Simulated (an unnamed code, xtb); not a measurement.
Pulling on the B1–H2 bond in CH7BO (SMILES B.CO) (multiplicity 1 held, fragments rigid). Energies count from the point at 1.208 Å.
Geometry at that point (charge 0, multiplicity 1):
```tsv
atom	x (Å)	y (Å)	z (Å)
B	-1.2861	-0.2823	-0.5995
H	-1.7088	-0.7520	0.4302
H	-1.5722	0.8701	-0.7846
H	-1.3685	-1.0016	-1.5600
C	0.7950	0.5093	0.8131
O	0.3680	-0.2163	-0.3603
H	0.3460	0.0755	1.7062
H	0.4384	1.5256	0.6783
H	1.8823	0.4912	0.8649
H	0.6992	-1.1226	-0.3330
```

R- and RO- levels are restricted; in cc, def2 and unpolarised 6-31G sets they are followed outwards from rest. Unrestricted levels (U-) break spin symmetry where that is lower. Active spaces are followed from a long bond inwards. Curves can end on different states.

Correlated levels freeze the cores.

Run with the unnamed code (Gaussian orbitals); xtb for the GFN methods. Values without a source in brackets are computed. The GFN methods have no spin term and hold the electronic entropy of 300 K.

| level | energy at R = 3.866 Å (kJ/mol) |
|---|---|
| GFN2-xTB | 462.8 |
| U-HF/cc-pVDZ | 359.4 |
| R-CCSD/cc-pVDZ | 474.5 |
| R-CCSD(T)/cc-pVDZ | 366.2 |
| U-CCSD(T)/cc-pVDZ | 438.3 |
| CASSCF(2,2)/cc-pVDZ | ? |
| SC-NEVPT2 on CASSCF(2,2)/cc-pVDZ | ? |
| FIC-NEVPT4(SD) on CASSCF(2,2)/cc-pVDZ | 432.1 |
| FIC-MRCISD+Q on CASSCF(2,2)/cc-pVDZ | 433.6 |

At this distance restricted coupled cluster breaks down, R-CCSD ending too high and R-CCSD(T) too low: this is a failure of the method on a closed-shell reference, not the bond's true energy.

**Question.** Fill in the missing entries.

**Answer.** 
- CASSCF(2,2)/cc-pVDZ, energy at R = 3.866 Å (kJ/mol): 393.1
- SC-NEVPT2 on CASSCF(2,2)/cc-pVDZ, energy at R = 3.866 Å (kJ/mol): 420.6

Doubts at one or more of the structures used: a spin-contaminated determinant (U-HF/cc-pVDZ, U-CCSD(T)/cc-pVDZ); other coupled-cluster roots lie near (R-CCSD/cc-pVDZ, R-CCSD(T)/cc-pVDZ); T1 above 0.05 (R-CCSD/cc-pVDZ, R-CCSD(T)/cc-pVDZ); a restricted determinant that unrestricted orbitals would lower (R-CCSD/cc-pVDZ, R-CCSD(T)/cc-pVDZ).

The unnamed code is an electronic-structure program.
